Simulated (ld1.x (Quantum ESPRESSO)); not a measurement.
## lutetium (Lu): TM pseudisation with PBE, scalar-relativistic reference atom.

lutetium, norm-conserving Troullier–Martins (Kleinman–Bylander form), made with ld1.x (Quantum ESPRESSO) 7.5 (PBE, scalar-relativistic). Core [Kr] 4d10, reference 4f13 5s2 5p6 5d2 6s2 6p0. Waves: 5p (bound): rc 1.85 bohr; 5d (bound): rc 1.95 bohr; 4f (bound): rc 1.20 bohr; 5s (bound): rc 1.45 bohr. Local part: the s channel. Core correction: none.

Occupied shells without a wave of their own: 6s. They enter only through the test configuration that unscreens the potential.

All-electron outer shells of the reference configuration (PBE, scalar-relativistic, ld1.x):

| shell | level (eV) | outermost node (bohr) | outermost maximum (bohr) |
| --- | --- | --- | --- |
| 4p | -366.57 | 0.25 | 0.47 |
| 4d | -200.03 | 0.23 | 0.48 |
| 5s | -65.17 | 0.56 | 1.04 |
| 5p | -34.86 | 0.61 | 1.18 |
| 4f | -16.78 | – | 0.47 |
| 6s | -5.01 | 1.39 | 2.93 |
| 5d | -2.80 | 0.68 | 1.71 |
| 6p | -1.39 | 1.68 | 4.11 |

Problem. Does the generator finish with these settings?

Solution. Yes, a potential is produced.

Problem. Estimate the cutoffs (Ry, on a coarse ladder) from which the occupation-weighted sum of valence levels, in a spherical-Bessel basis at the reference potential, stays within 10 and 1 mRy of its value at 400 Ry.

Solution. 300 Ry and over 300 Ry.

Problem. Does the potential have ghost states?

Solution. No extra level below or beside the all-electron valence levels (p, d, f, s tested).

Problem. Which valence shell sets the plane-wave cutoff?

Solution. 4f: its level needs 300 Ry to come within 1 mRy, against 110 Ry for 5s.

Problem. Tests: 4f14 5s2 5p6 5d1 6s2 6p0; 4f14 5s2 5p6 5d1 6s1 6p0; 4f14 5s2 5p6 5d1 6s0 6p0; 4f14 5s2 5p6 5d1 6s0 6p1; 4f13 5s2 5p6 5d1 6s2 6p0; 4f14 5s2 5p6 5d2 6s0 6p0; 4f14 5s2 5p6 5d0 6s2 6p0. Which has the largest error in its energy relative to the reference configuration, and how large is it?

Solution. 4f14 5s2 5p6 5d1 6s0 6p0, with -648 meV (all-electron minus pseudo) on +9.72 eV.

Timing: the calculation behind this took 3.2 s of wall time on one thread (processor not recorded).
